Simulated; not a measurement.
`[SiH3]C1=C[SiH2]1` + NH₃ → `NC1=C[SiH2]1` + SiH₄  (substitution at a C–Si bond)

Calculated with an electronic-structure code (gas phase, PBE0-D4/def2-TZVP geometries, no zero-point term in ΔE). CBS: MP2 limit from def2 TZ/QZ plus the TZ coupled-cluster correction, frozen cores. This one scheme is used for every species. DFT in def2-TZVPP. One conformer a species, not always the lowest.

`[SiH3]C1=C[SiH2]1`:

```xyz
10

Si    1.390    1.071    0.201
C     0.000   -0.123   -0.020
C    -0.192   -1.427   -0.238
Si   -1.770   -0.569   -0.125
H     2.710    0.389    0.111
H     1.305    2.117   -0.852
H     1.265    1.724    1.530
H     0.464   -2.280   -0.368
H    -2.565   -0.251   -1.333
H    -2.608   -0.652    1.094
```

NH₃:

Z-matrix (Å, degrees):
```
N
H 1 1.013
H 1 1.013 2 107.1
H 1 1.013 2 107.1 3 -114.5
```

`NC1=C[SiH2]1`:

Cartesian coordinates in Å:
```
N -0.198 0.442 1.618
C -0.004 0.024 0.351
C 0.450 -1.063 -0.296
Si 0.026 0.243 -1.446
H -0.168 -0.226 2.371
H -0.734 1.273 1.781
H 0.815 -2.044 -0.025
H -1.228 0.245 -2.245
H 1.041 1.105 -2.109
```

SiH₄:

Cartesian coordinates in Å:
```
Si 0.000 0.000 0.000
H -0.287 -0.985 -1.073
H -1.103 0.992 0.069
H 1.276 0.698 -0.298
H 0.114 -0.705 1.301
```

```tsv
level	ΔE (eV)
CAM-B3LYP	0.32
HF/def2-SVP	0.25
```

**Question.** What does CCSD(T)/CBS give? (Best estimate.)

**Answer.** The calculation gave: +0.53 eV. The listed levels differ from it by -0.21, -0.28 eV.

**Question.** What do rigid-rotor, harmonic-oscillator terms from PBE0-D4/def2-TZVP frequencies (298.15 K, 1 bar) make of the CCSD(T)/CBS value? (Best estimate.)

**Answer.** Computed: ΔZPE = -0.04 eV, ΔH = +0.47 eV, ΔS = -17 J/(mol·K), ΔG = +0.52 eV.

Largest T1 diagnostic among the species: 0.013.

At CCSD(T), def2-SVP lies −0.25 eV from the extrapolated value and def2-TZVPP −0.04 eV. The D4 term adds +0.04 eV with B3LYP and +0.02 eV with PBE0; it sums over pairs of atoms, weighted by their polarisabilities, and B3LYP, whose exchange is more repulsive, gets the larger term. Leaving LDA and LC-ωPBE aside and taking each functional with its dispersion term where it has one, the values, not all of them listed here, spread over 0.11 eV, from PBE-D4 to ωB97M-V. LDA lies −0.14 eV from PBE without D4.

B3LYP here is the variant with VWN-RPA as its local correlation; programs differ in this.

CCSD(T)/CBS has its own doubt, a few kJ/mol and more with outer-core shells, so smaller differences from it don't rank the levels.

Wall-clock times of runs on species here (4 to 10 atoms): CCSD(T)/def2-SVP single point (4 runs), 0.15 to 2.7 s each; PBE-D4/def2-TZVPP single point (4 runs), 0.6 to 3.1 s each; LC-wPBE/def2-TZVPP single point (3 runs), 0.75 to 3.2 s each; wB97M-V/def2-TZVPP single point (4 runs), 1.9 to 13 s each; PBE0-D4/def2-TZVP relaxation (4 runs), 2 to 74 s each; PBE0-D4/def2-TZVP vibrational analysis (4 runs), 7.5 s to 2.5 min each. They ran on 2 threads of various AMD EPYC and Arm Neoverse processors (where recorded). Some hosts were shared, and the program was a development build.
